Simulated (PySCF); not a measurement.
Ground-state electric properties of a mixed set of molecules.

All values: B3LYP/def2-SVPD (PySCF) at GFN2-xTB geometries, gas phase, one conformer each. Core orbitals are frozen in the response; Δα² is half the sum of the squared differences of the principal polarisabilities.

**Question.** Rank by dipole moment, lowest first.
A. `[CH:1]#[C:2][CH2:3][C:4]1=[CH:5][S:6][SiH2:7]1` with C2–C3–C4–C5 -121°
B. `[NH2:1][CH2:2][C@:3]1([F:4])[SiH2:5][Si@H:6]([F:7])[SiH2:8]1` with H–N1–C2–C3 -177° and 65°, N1–C2–C3–F4 -77°, C2–C3–Si5–Si6 -141°, C3–Si5–Si6–F7 125°, Si5–Si6–Si8–C3 -11°, C2–C3–Si8–Si6 145°
C. `[CH:1]#[C:2][CH:3]([C:4]#[CH:5])[S:6][SiH3:7]` with C2–C3–S6–Si7 61°

**Answer.** C (1.24 D), A (1.65 D), B (2.31 D).

**Question.** Rank by HOMO–LUMO gap, lowest first.
A. `C#CC(C#C)S[SiH3]`
B. `C#CC#C[SiH2]SC`
C. `NC[C@]1(F)[SiH2][Si@H](F)[SiH2]1`

**Answer.** B (4.99 eV), C (5.26 eV), A (5.91 eV).

All values together:

| SMILES | formula | μ (D) | HOMO (eV) | LUMO (eV) | α (Å³) | Δα (Å³) | electrons | α per electron (Å³) |
| --- | --- | --- | --- | --- | --- | --- | --- | --- |
| C#CC1=CC[SiH2]S1 | C5H6SSi | 2.21 | -6.10 | -1.11 | 15.51 | 9.56 | 66 | 0.235 |
| C#CC#C[SiH2]SC | C5H6SSi | 1.72 | -6.68 | -1.68 | 17.17 | 13.33 | 66 | 0.260 |
| C#CCC1=CS[SiH2]1 | C5H6SSi | 1.65 | -6.01 | -0.86 | 15.07 | 6.15 | 66 | 0.228 |
| NC[C@]1(F)[SiH2][Si@H](F)[SiH2]1 | C2H9F2NSi3 | 2.31 | -7.04 | -1.78 | 17.37 | 5.36 | 88 | 0.197 |
| C#CC(C#C)S[SiH3] | C5H6SSi | 1.24 | -6.85 | -0.94 | 15.22 | 2.45 | 66 | 0.231 |

Conformers: `[CH:1]#[C:2][C:3]#[C:4][SiH2:5][S:6][CH3:7]` with C4–Si5–S6–C7 58°; `[CH:1]#[C:2][CH2:3][C:4]1=[CH:5][S:6][SiH2:7]1` with C2–C3–C4–C5 -121°; `[NH2:1][CH2:2][C@:3]1([F:4])[SiH2:5][Si@H:6]([F:7])[SiH2:8]1` with H–N1–C2–C3 -177° and 65°, N1–C2–C3–F4 -77°, C2–C3–Si5–Si6 -141°, C3–Si5–Si6–F7 125°, Si5–Si6–Si8–C3 -11°, C2–C3–Si8–Si6 145°; `[CH:1]#[C:2][CH:3]([C:4]#[CH:5])[S:6][SiH3:7]` with C2–C3–S6–Si7 61°.

Timing: 5 timed runs behind this (TDDFT B3LYP/def2-SVPD; inputs of 13 to 17 atoms) took 29 s to 2.1 min of wall time each (median 36 s), on one thread of Arm Neoverse N1 or Arm Neoverse V2. The hosts were shared with other jobs.
